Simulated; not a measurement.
Start from `C[Si](C)(F)F` and change one atom or group to get `C[Si](C)(C)C[Si](C)(F)F`.

PBE0-D4/def2-TZVP geometries, multiplicity 1. Each molecule was computed in one conformer, which needn't be the lowest.

```
                                          property  `C[Si](C)(F)F`
size of the dipole moment (ωB97M-V/def2-TZVPP) / D            2.29
    size of the dipole moment (PBE/def2-TZVPP) / D            2.24
               HOMO energy (B3LYP/def2-TZVPP) / eV           -8.76
              HOMO–LUMO gap (PBE0/def2-TZVPP) / eV            9.93
                 LUMO energy (PBE/def2-TZVPP) / eV            0.17
           HOMO–LUMO gap (ωB97M-V/def2-TZVPP) / eV           13.57
```

(1) What does the change do to each property? (Best estimate.)

## Answers

(1) The calculation gave: 
```
                                          property  `C[Si](C)(C)C[Si](C)(F)F`  shift
size of the dipole moment (ωB97M-V/def2-TZVPP) / D                       2.15  -0.14
    size of the dipole moment (PBE/def2-TZVPP) / D                       2.10  -0.14
               HOMO energy (B3LYP/def2-TZVPP) / eV                      -7.98   0.78
              HOMO–LUMO gap (PBE0/def2-TZVPP) / eV                       8.90  -1.03
                 LUMO energy (PBE/def2-TZVPP) / eV                      -0.06  -0.23
           HOMO–LUMO gap (ωB97M-V/def2-TZVPP) / eV                      12.45  -1.12
```

With PBE0 the HOMO rises by 0.80 eV and the LUMO falls by 0.24 eV, so the gap narrows by about 1.04 eV. PBE moves the HOMO by 0.66 eV and ωB97M-V by 0.85 eV. Dipoles are sizes alone; their direction can turn.

B3LYP here is the variant with VWN-RPA as its local correlation; programs differ in this.

Positive LUMOs are unbound, so they and the gaps depend on the basis.

Wall-clock times of runs on species here (11 to 23 atoms): PBE0-D4/def2-TZVPP single point (2 runs), 2.6 to 3.1 s each on 4 to 6 threads, plus one NVIDIA H100 GPU for one of the runs; PBE0-D4/def2-TZVP vibrational analysis, 2 min on 4 threads. The processor was Arm Neoverse V2 (where recorded). Some hosts and some GPUs were shared with other jobs. The program was a development build.
